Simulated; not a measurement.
One change: `I[SiH2]C1=NC1` becomes `CCC1=NC1`.

PBE0-D4/def2-TZVP geometries, multiplicity 1. Each molecule was computed in one conformer, which needn't be the lowest.

Elements past krypton have def2 core potentials.  Spin–orbit coupling is left out; it splits and shifts lone-pair levels of the heavy atoms by tenths of an eV.

```csv
property,`I[SiH2]C1=NC1`
HOMO energy (B3LYP/def2-TZVPP) / eV,-7.58
size of the dipole moment (PBE/def2-TZVPP) / D,1.59
HOMO–LUMO gap (ωB97M-V/def2-TZVPP) / eV,10.30
LUMO energy (ωB97M-V/def2-TZVPP) / eV,0.27
size of the dipole moment (B3LYP/def2-TZVPP) / D,1.68
LUMO energy (B3LYP/def2-TZVPP) / eV,-1.96
```

Problem. Give the same properties after the change, and the shifts. (Estimate.)

Solution. The calculation gave: 
```tsv
property	`CCC1=NC1`	shift
HOMO energy (B3LYP/def2-TZVPP) / eV	-7.34	0.24
size of the dipole moment (PBE/def2-TZVPP) / D	2.76	1.17
HOMO–LUMO gap (ωB97M-V/def2-TZVPP) / eV	11.98	1.68
LUMO energy (ωB97M-V/def2-TZVPP) / eV	2.10	1.83
size of the dipole moment (B3LYP/def2-TZVPP) / D	2.84	1.16
LUMO energy (B3LYP/def2-TZVPP) / eV	-0.31	1.65
```

With PBE0 the HOMO rises by 0.26 eV and the LUMO rises by 1.73 eV, so the gap widens by about 1.47 eV. PBE moves the HOMO by 0.32 eV and ωB97M-V by 0.15 eV. Dipoles are sizes alone; their direction can turn.

B3LYP here is the variant with VWN-RPA as its local correlation; programs differ in this.

Positive LUMOs are unbound, so they and the gaps depend on the basis.

Wall-clock times of runs on species here (9 to 12 atoms): PBE0-D4/def2-TZVPP single point (2 runs), 2.1 to 3.7 s each; B97M-V/def2-TZVPP single point, 5.5 s; wB97M-V/def2-TZVPP single point (2 runs), 7 to 14 s each; PBE0-D4/def2-TZVP relaxation (2 runs), 23 to 36 s each; PBE0-D4/def2-TZVP vibrational analysis, 2.1 min. They ran on 4 threads of Arm Neoverse V1 or Intel Xeon 6975P-C. The hosts were shared, so the times are rough. The program was a development build.
